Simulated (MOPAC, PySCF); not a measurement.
[Zr(OCH3)4], neutral singlet in the gas phase. 

Cartesian coordinates (Å):
```xyz
21

Zr    -0.0799    -0.1558     0.2302
O      1.5251     0.6312    -0.5349
C      2.6842     1.2044    -1.0522
H      2.5508     1.4944    -2.1210
H      3.5448     0.4965    -1.0004
H      2.9698     2.1230    -0.4874
O      0.2072    -2.0577     0.5211
C      0.4155    -3.4220     0.7093
H      0.5943    -3.9431    -0.2606
H     -0.4666    -3.9042     1.1925
H      1.3009    -3.6111     1.3608
O     -0.4744     0.7113     1.9254
C     -0.7566     1.3289     3.1412
H     -1.0182     0.5802     3.9255
H     -1.6166     2.0333     3.0483
H      0.1183     1.9131     3.5121
O     -1.5737     0.1032    -0.9884
C     -2.6204     0.3225    -1.8804
H     -3.1348    -0.6315    -2.1440
H     -2.2557     0.7816    -2.8295
H     -3.3855     1.0088    -1.4469
```
Charge 0, multiplicity 1.

All levels are single points at this geometry (BP86-D3(BJ)/def2-SVP); Pople sets use spherical d functions. Orbital energies aren't observables, and empty levels follow the basis.

```csv
level,HOMO (eV),LUMO (eV),gap (eV),dipole (D),"vertical IE, Delta-SCF (eV)"
B3LYP-D3(BJ)/def2-TZVP in PySCF,-7.29,-0.12,7.17,0.05,–
PBE-D3(BJ)/def2-TZVP in PySCF,-6.01,-0.54,5.47,0.05,–
TPSSh-D3(BJ)/def2-TZVP in PySCF,-6.70,-0.07,6.63,0.05,–
B3LYP/6-31G* (LANL2DZ on Zr) in PySCF,-7.01,0.41,7.42,0.06,8.75
BP86/6-31G* (LANL2DZ on Zr) in PySCF,-5.84,-0.22,5.62,0.06,–
PBE/6-31G* (LANL2DZ on Zr) in PySCF,-5.73,-0.12,5.61,0.06,–
SVWN5/6-31G* (LANL2DZ on Zr) in PySCF,-5.83,-0.21,5.62,0.06,–
PM6 in MOPAC,-9.60,1.96,11.56,0.06,–
PM7 in MOPAC,-9.07,3.78,12.86,0.06,–
```
